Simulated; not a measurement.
Trial structure: C4H9N, drawn as [CH][C@@H](N)CC.

```xyz
14

C      1.6963     0.2400     0.2143
C     -1.7971    -1.0744    -0.8273
N     -1.2987     0.9230     0.4902
C     -0.7466    -0.0215    -0.4834
C      0.5106    -0.7146     0.0749
H      2.6001    -0.3351     0.5068
H      1.9004     0.7507    -0.7507
H      1.5014     0.9976     1.0014
H     -2.1159    -1.6278     0.0822
H     -2.1994     1.2990     0.1126
H     -0.6601     1.7483     0.5507
H     -0.4900     0.5157    -1.4240
H      0.2868    -1.1665     1.0662
H      0.8121    -1.5345    -0.6140
```
Charge 0, spin multiplicity 1.

Question: Does this structure survive relaxation with PBE0-D3(BJ)/def2-TZVP, restricted as run, and what comes out?

Answer: After 31 energy evaluations the energy has fallen by 88.4 kcal/mol and it rearranges, SMILES C[C@H]1C[C@H]1N. Against the intended bonding: No longer counted as bonds: C5–H13 (1.11 → 2.24 Å). Newly counted as bonds: C2–C5 (2.50 → 1.50 Å), C2–H13 (2.82 → 1.08 Å). The end point (C1): minimum.

Final geometry:
Bond lengths (Å): C1–C5 1.501, C1–H6 1.093, C1–H7 1.094, C1–H8 1.090, C2–C4 1.498, C2–C5 1.500, C2–H9 1.084, C2–H13 1.083, N3–C4 1.432, N3–H10 1.012, N3–H11 1.012, C4–C5 1.504, C4–H12 1.090, C5–H14 1.086; angles (°): C5–C1–H6 110.9, C5–C1–H7 111.3, C5–C1–H8 110.5, H6–C1–H7 107.7, H6–C1–H8 108.5, H7–C1–H8 107.9, C4–C2–C5 60.2, C4–C2–H9 115.8, C4–C2–H13 118.8, C5–C2–H9 116.5, C5–C2–H13 119.4, H9–C2–H13 115.2, C4–N3–H10 110.9, C4–N3–H11 111.2, H10–N3–H11 107.8, C2–C4–N3 117.0, C2–C4–C5 59.9, C2–C4–H12 115.6, N3–C4–C5 118.3, N3–C4–H12 117.9, C5–C4–H12 115.2, C1–C5–C2 120.4, C1–C5–C4 121.3, C1–C5–H14 114.8, C2–C5–C4 59.8, C2–C5–H14 115.3, C4–C5–H14 114.3.

Another start of this set ends 9.85 kcal/mol lower at this level (CC(C)=CN; C1). Bonds are judged by distance (1.2 times the sum of covalent radii, 1.32 for bridging hydrogen, 1.5 where pieces are held stiffly; atoms across a flat four-ring of two O, N, S or halogen bridges, and doubly bridged s-block atoms, are not joined).
